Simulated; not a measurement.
Cost and result up the ladder for ZrCp2(SeMe)2 (C12H16Se2Zr) (31 atoms). Total charge 0; singlet. Geometry: PBE-D4/def2-SVP.

Cartesian coordinates in Å:
```
Zr -0.301 0.327 0.247
C -0.504 2.593 1.358
C -1.025 1.613 2.255
C -2.213 1.073 1.672
C -2.416 1.708 0.412
C -1.356 2.647 0.217
H 0.389 3.207 1.525
H -0.598 1.343 3.228
H -2.867 0.318 2.125
H -3.241 1.515 -0.284
H -1.216 3.290 -0.660
C 0.736 -1.937 -0.216
C -0.674 -2.112 -0.344
C -1.262 -1.886 0.931
C -0.209 -1.595 1.859
C 1.022 -1.636 1.151
H 1.472 -2.037 -1.022
H -1.218 -2.362 -1.261
H -2.332 -1.956 1.163
H -0.328 -1.393 2.931
H 2.013 -1.454 1.582
Se -1.044 0.622 -2.268
C 0.048 -0.622 -3.346
H 1.124 -0.422 -3.185
H -0.197 -0.438 -4.409
H -0.177 -1.678 -3.106
Se 2.105 1.421 0.220
C 3.374 0.133 -0.579
H 3.504 -0.761 0.061
H 4.347 0.651 -0.666
H 3.042 -0.173 -1.588
```

The program on 2 threads of AMD EPYC 7R13 on a shared host and a share (18 GiB) of an NVIDIA H100 80GB HBM3. Times are rough, and most runs start from the orbitals of an earlier one. PBE0-D4/def2-TZVP serves as the yardstick here, not as an exact answer. Differences are given only for rows in sets of like size (and for xTB, whose basis is part of the method), since another set adds its own error. Binding counts from free atoms at the same level (Zr triplet, C triplet, H doublet, Se triplet; other spins of the atoms weren't run), without zero-point energy or a counterpoise term.

In the def2 sets Zr takes a core potential; there is no spin–orbit coupling. LC-ωPBE has ω = 0.4 bohr⁻¹. Correlated methods freeze 30 core orbitals; core or outer-core shells of Zr, Se are correlated, in sets that lack core-valence functions. Single mean-field runs in def2-TZVP are fitted with def2-universal-jkfit.

Correlated methods converge slowly with the basis.

| level | functions | wall time | binding energy per atom (eV) | difference from PBE0-D4/def2-TZVP (eV) | remarks |
| --- | --- | --- | --- | --- | --- |
| PBE0-D4/def2-SVP | 343 | 17 s | 4.72 | – | – |
| MP2/def2-TZVP | 604 | 22 s | 4.61 | -0.06 | test for broken spin undecided |
| PBE0-D4/def2-TZVP (with forces) | 604 | 25 s | 4.67 | 0.00 | – |
| LC-ωPBE/def2-TZVP | 604 | 25 s | 4.59 | -0.08 | – |
